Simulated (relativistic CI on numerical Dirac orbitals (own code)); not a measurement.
Radial Dirac CI calculation of Mc⁸⁷⁺.

Command:

```sh
python run_levels.py task.json out
```

Input:

```
atom Mc  Z=115  charge=87  electrons=28
nucleus A=290  rms_radius_fm=6.1036
hamiltonian dirac-coulomb  breit=on  qed=on  c_scale=1
orbitals kli  potential=per-configuration
slater_scale 1
correlation none
mixing on
grid step=0.0125 r_max=2
scf mixing=0.4 start=green max_iterations=100 tolerance=0.01 node_fill=0.05
configurations
  [Ar] 3d10
  [Ar] 3d9 4s
end
```

Output:

```
SCF 1: [Ar] 3d10
 iter      energy (Ha)   residual   last orbital (Ha)
    1    -42291.495185   9.22e+00   -664.61502
    2    -42460.462042   5.38e+00   -584.40488
    3    -42544.660912   2.04e-01   -481.71352
    4    -42544.922462   8.84e-02   -483.62903
    5    -42544.948701   5.74e-04   -482.29333
SCF 2: [Ar] 3d9 4s
 iter      energy (Ha)   residual   last orbital (Ha)
    1    -42144.521628   9.16e+00   -428.82270
    2    -42305.593226   5.35e+00   -386.40928
    3    -42386.283577   1.96e-01   -332.46190
    4    -42386.487696   8.52e-02   -332.38656
    5    -42386.513859   4.32e-04   -331.77323
orbital energies (Ha): 2s -1812.7873  2p1/2 -1779.7673  2p3/2 -1313.0407  3s -662.1995  3p1/2 -645.9492  3p3/2 -527.3729  3d3/2 -502.3936  3d5/2 -482.2933
configuration averages (Ha): Dirac-Coulomb, Breit, QED
  3d10                        -42544.948701   80.014215   61.394244
  3d9 4s                      -42386.513859   79.770832   61.746114
levels: no., configuration, term, J, E (cm-1), weight
   1 3d10                   1S   0                0.0  1.00
   2 3d9 4s                 3D   3         33048836.3  1.00
   3 3d9 4s                 1D   2         33084452.9  0.59
   4 3d9 4s                 3D   1         37384952.6  1.00
   5 3d9 4s                 3D   2         37400895.8  0.59
lowest total energy -42403.540242 Ha
end: converged
```

Against the reference input this run has: SCF tolerance 0.01. The reference run ends at -42403.540114 Ha with Breit and QED terms. The iteration limit was 100 against 150. This setting is bad on purpose; its numbers may not be properties of the ion.
